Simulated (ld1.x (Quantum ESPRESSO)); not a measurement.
**chlorine: PAW pseudisation with LDA (PZ), scalar-relativistic reference atom.**

| Item | Value |
| --- | --- |
| Element | Cl |
| Generator | ld1.x (Quantum ESPRESSO) 7.5 |
| Type | PAW |
| Functional | LDA (PZ) |
| Relativity | scalar-relativistic |
| Frozen core | [Ne] |
| Valence charge | 7 |
| Reference configuration | 3s1.5 3p5.5 |
| Partial waves | 3s (bound): rcut 1.00, rcutus 1.05 bohr; 3s channel at -1.2 Ry: rcut 1.00, rcutus 1.05 bohr; 3p (bound): rcut 1.25, rcutus 1.65 bohr; 3p channel at 2.8 Ry: rcut 1.25, rcutus 1.65 bohr |
| Local potential | all-electron potential smoothed inside 1.20 bohr (lloc = -1) |
| Core correction | Bessel-smoothed model core inside 0.80 bohr |
| Augmentation charge | PSQ, radius 0.80 bohr |

Question: Does this generation succeed?

Answer: No. ld1.x (Quantum ESPRESSO) 7.5 stopped with "run_pseudo: Errors in PS-KS equation": the pseudo-atom solver did not find the valence states with the expected number of nodes, which is the usual sign of a ghost state. Before that it printed "Warning: n=1, l=0 expected 0 nodes, found 1".

The run behind this lasted 0.57 s of wall time on one thread (processor not recorded).
